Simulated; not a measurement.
`CSC=N` + `[OH][AlH2]` → `N=C[O][AlH2]` + CH₃SH  (substitution at a C–S bond)

Isolated molecules relaxed with PBE0-D4/def2-TZVP; ΔE leaves out vibrations. CCSD(T)/CBS adds triple-zeta CCSD(T) − MP2 to the extrapolated MP2 energy (def2 sets, frozen cores). This one scheme is used for every species. Functionals use def2-TZVPP. B3LYP here is the variant with VWN-RPA as its local correlation; programs differ in this. One conformer a species, not always the lowest.

Problem. Is it downhill or uphill in electronic energy at CCSD(T)/CBS, and by how much? (An estimate is asked.)

Solution. The calculation gave: Uphill: ΔE = +0.26 eV.

Problem. What do these levels give: B3LYP-D4, revPBE, CCSD(T)/def2-SVP, CCSD/def2-TZVPP, CCSD(T)/def2-TZVPP, MP2/def2-QZVPP? (An estimate is asked.)

Solution. The calculation gave: B3LYP-D4 0.21, revPBE 0.24, CCSD(T)/def2-SVP 0.03, CCSD/def2-TZVPP 0.16, CCSD(T)/def2-TZVPP 0.21, MP2/def2-QZVPP 0.33 eV.

Problem. What do rigid-rotor, harmonic-oscillator terms from PBE0-D4/def2-TZVP frequencies (298.15 K, 1 bar) make of the CCSD(T)/CBS value? (Best estimate.)

Solution. Computed: ΔZPE = -0.04 eV, ΔH = +0.23 eV, ΔS = 18 J/(mol·K), ΔG = +0.18 eV. Modes under 50 cm⁻¹ make the entropy rough.

Largest T1 diagnostic among the species: 0.015.

In def2-TZVPP, CCSD(T) changes the Hartree–Fock value by +0.23 eV (the triples alone add +0.04 eV) and MP2 changes it by +0.32 eV. From BLYP to BHLYP (50 % exact exchange), in def2-TZVPP and without D4, ΔE moves by −0.08 eV. At CCSD(T), def2-SVP lies −0.23 eV from the extrapolated value and def2-TZVPP −0.05 eV.

Wall times of runs on species here (5 to 9 atoms): CCSD(T)/def2-SVP single point (4 runs), 0.2 to 2.5 s each; B3LYP-D4/def2-TZVPP single point (4 runs), 0.5 to 3.8 s each; CCSD(T)/def2-QZVPP single point (2 runs), 14 to 30 s each; PBE0-D4/def2-TZVP vibrational analysis (4 runs), 7.5 s to 1.7 min each. They ran on 2 to 4 threads of various Arm Neoverse and Intel Xeon processors (where recorded). Some hosts were shared, so the times are rough. The program was a development build.
